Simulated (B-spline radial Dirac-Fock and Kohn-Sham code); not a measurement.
Model: ΔSCF Dirac-Fock with Breit, self-energy and vacuum polarisation, finite nucleus, configuration average. Program: a radial finite-basis atomic code. Free neutral atoms.

Problem. Order these X-ray lines by photon energy, lowest first.
A. Hg Mα2
B. Bi Mα2
C. In Lℓ
D. Np Mα1
E. Po Mα2
F. Pd Lβ15

Solution. A (2194.1 eV), B (2419.9 eV), E (2497.6 eV), C (2902.0 eV), F (3172.8 eV), D (3262.8 eV).

Values without a named source are computed, but for edge energies of neutral atoms, which are taken from tables.
